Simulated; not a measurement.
A set of 12 reactions (ligand exchange), with CCSD(T)/CBS values in kJ/mol:

```json
{"reaction": "`[F][Sc]([O][SiH3])[O][SiH3]` + H–F → `[F][Sc]([F])[O][SiH3]` + `O[SiH3]`", "ΔE": "-16.4"}
{"reaction": "`[CH3][In]([NH2])[Cl]` + HCl → `[NH2][In]([Cl])[Cl]` + CH₄", "ΔE": "-122.8"}
{"reaction": "`F[Si](S)(S)S` + H₂S → `S[Si](S)(S)S` + H–F", "ΔE": "73.8"}
{"reaction": "`[Li-]1[O]C=CC=[O+]1` + H₂S → `[Li][SH]` + `O=C/C=C\\O`", "ΔE": "128.9"}
{"reaction": "`B[SiH](B)CF` + `B[SiH2]O` → `BO[SiH2]B` + `B[SiH2]CF`", "ΔE": "-156.9"}
{"reaction": "`CC[BH][GeH3]` + H₂Se → `CCB[SeH]` + GeH₄", "ΔE": "-98.4"}
{"reaction": "`CO[SiH]1C=N1` + HBr → `Br[SiH]1C=N1` + CH₃OH", "ΔE": "1.8"}
{"reaction": "`C[Si](O)(O)[SiH3]` + `CCBO` → `CCBO[SiH3]` + `C[SiH](O)O`", "ΔE": "-101.0"}
{"reaction": "`C[O][Al]([OH])[F]` + CH₃OH → `C[O][Al]([F])[O]C` + H₂O", "ΔE": "7.4"}
{"reaction": "`[BH2][GeH2][OH]` + `CC(N)=O` → `BNC(C)=O` + `[OH][GeH3]`", "ΔE": "-128.2"}
{"reaction": "`F[CH2][GaH][F]` + CH₃NH₂ → `C[NH][GaH][CH2]F` + H–F", "ΔE": "37.4"}
{"reaction": "`C[SiH2][SnH3]` + `O[SiH3]` → `[SiH3][O][SnH3]` + `C[SiH3]`", "ΔE": "-9.6"}
```

Isolated molecules relaxed with PBE0-D4/def2-TZVP; ΔE leaves out vibrations. CBS: MP2 limit from def2 TZ/QZ plus the TZ coupled-cluster correction, frozen cores. This one scheme is used for every species. Functionals use def2-TZVPP. def2 core potentials past Kr. For Br, Ga, Ge, In, Li, Sc, Se, Sn outer-core shells are correlated without core-valence functions, which leaves a few kJ/mol of doubt a bond. Scalar relativity is left out up to krypton. One conformer a species, not always the lowest.

Problem. Give the mean, mean absolute and largest difference (level minus CCSD(T)/CBS, kJ/mol) for: PBE-D4, ωB97X-V, ωB97M-V, PBE, r2SCAN, PBE0, HF/def2-TZVPP, MP2/def2-TZVPP, SCS-MP2/def2-TZVPP, CCSD/def2-TZVPP, CCSD(T)/def2-TZVPP, SCS-MP2/def2-QZVPP, HF/CBS(def2), CCSD/CBS(def2). (Best estimate.)

Solution. Computed: 
```json
{"level": "PBE-D4", "mean": "3.5", "mean absolute": "9.1", "largest": "28.5"}
{"level": "ωB97X-V", "mean": "1.7", "mean absolute": "6.0", "largest": "-17.5"}
{"level": "ωB97M-V", "mean": "0.7", "mean absolute": "5.4", "largest": "-15.6"}
{"level": "PBE", "mean": "4.0", "mean absolute": "9.4", "largest": "25.8"}
{"level": "r2SCAN", "mean": "1.5", "mean absolute": "6.6", "largest": "-18.8"}
{"level": "PBE0", "mean": "2.9", "mean absolute": "7.5", "largest": "-16.7"}
{"level": "HF/def2-TZVPP", "mean": "-0.9", "mean absolute": "17.5", "largest": "35.6"}
{"level": "MP2/def2-TZVPP", "mean": "-2.3", "mean absolute": "3.9", "largest": "-8.4"}
{"level": "SCS-MP2/def2-TZVPP", "mean": "-1.6", "mean absolute": "6.5", "largest": "-12.6"}
{"level": "CCSD/def2-TZVPP", "mean": "1.6", "mean absolute": "4.3", "largest": "10.5"}
{"level": "CCSD(T)/def2-TZVPP", "mean": "0.8", "mean absolute": "2.8", "largest": "5.2"}
{"level": "SCS-MP2/def2-QZVPP", "mean": "-2.2", "mean absolute": "5.5", "largest": "-13.2"}
{"level": "HF/CBS(def2)", "mean": "-1.2", "mean absolute": "18.7", "largest": "37.6"}
{"level": "CCSD/CBS(def2)", "mean": "0.8", "mean absolute": "2.3", "largest": "5.3"}
```

The largest T1 diagnostic in the set is 0.018, for `O=C/C=C\O` (customary mark 0.02).

CCSD(T)/CBS is a level of theory with its own doubt, and the functionals carry their triple-zeta basis error, so these figures describe this set and don't rank the functionals.

Wall-clock times of runs on species here (2 to 14 atoms): PBE-D4/def2-TZVPP single point (43 runs), 0.2 to 7 s each on 2 to 4 threads, plus one NVIDIA H100 GPU for one of the runs; B97M-V/def2-TZVPP single point (37 runs), 0.45 to 21 s each on 2 to 4 threads; CCSD(T)/def2-QZVPP single point (13 runs), 0.75 to 87 s each on 2 to 4 threads, plus one NVIDIA H100 GPU for 2 of the runs; wB97M-V/def2-TZVPP single point (43 runs), 0.55 to 33 s each on 2 to 4 threads, plus one NVIDIA H100 GPU for one of the runs; PBE0-D4/def2-TZVP relaxation (43 runs), 0.6 to 84 s each on 2 to 4 threads, plus one NVIDIA H100 GPU for 2 of the runs; PBE0-D4/def2-TZVP vibrational analysis (37 runs), 0.8 s to 5.5 min each on 2 to 4 threads, plus one NVIDIA H100 GPU for one of the runs. They ran on various AMD EPYC, Arm Neoverse and Intel Xeon processors (where recorded). Some hosts and some GPUs were shared, so the times are rough. The program was a development build.
